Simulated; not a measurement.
1,2-elimination

Start structure (Si2H6S2, singlet), relaxed at PBE0-D4/def2-TZVP:

```
10
angstrom
Si -0.2011 0.0613 -0.7444
S 1.2127 1.5879 -1.2463
S 0.4792 -1.9167 -1.1888
H 0.7366 -1.6616 -2.4837
H -1.3763 0.4279 -1.5763
Si -0.6850 0.0796 1.5430
H 2.1608 1.1390 -0.4058
H -1.3397 1.3684 1.8872
H 0.5917 -0.0380 2.2973
H -1.5790 -1.0481 1.9177
```

The step: Si₂H₆S₂ ([SiH3][SiH]([SH])[SH]) → Si₂H₄S ([SiH3][SiH][S]) + H₂S (still joined by a long Si–S bond); bonds formed: S2–H4; bonds broken: S3–H4; bonds weakened to dative contacts: Si1–S2. Basis: def2-TZVPP and def2-QZVPP; cores frozen in the correlated methods. Extrapolation: Hartree–Fock as exp(−7.88 √X), correlation as X^−2.97. Energies below are by CCSD(T) at an estimated basis limit (MP2 extrapolated from triple and quadruple zeta, plus CCSD(T) − MP2 in triple zeta).

Problem. What are the electronic barrier and the energy of the step, from the start structure to the end structure? (Judge from chemistry; the value comes from the calculation.)

Solution. Computed: Barrier 37.81 kcal/mol; step energy 32.00 kcal/mol (uphill); reverse barrier, their difference, 5.81 kcal/mol. Barrier and step energy count from the start structure, the reverse barrier from the end structure.

The saddle point: One imaginary mode of 569i cm⁻¹.
```
  pair  start (Å)  saddle (Å)  end (Å)
 S2–H4       3.51        1.46     1.35
Si1–S2       2.14        2.37     2.53
 S3–H4       1.34        2.04     3.35
```

Zero-point energy (harmonic, PBE0-D4): ZPE is 33.42 kcal/mol at the start and 31.92 kcal/mol at the saddle, so the barrier goes from 37.81 to 36.31 kcal/mol.

First-order rate constant out of the start structure at 298 K by transition-state theory, with harmonic vibrational free energies alone and no tunnelling: ΔA‡ = 36.70 kcal/mol, so k = (kB T/h) exp(−ΔA‡/kB T) ≈ 10^-14 s⁻¹ (an order of magnitude at best: rotation, the number of equivalent paths and anharmonicity are left out).

No T1 diagnostic of these runs exceeds 0.016.

Labels in which every atom is bracketed show which atoms are joined, not bond orders.

For scale, one of the runs: CCSD(T)/def2-TZVPP, 252 basis functions, launched by `dft run in.yaml --threads 4 --pin off --events-out ev --progress --plain --max-ram 9574MiB`. Hardware: 4 CPU threads of an Arm Neoverse V2, shared host. Wall time 67 s; peak host memory 4.6 GiB.
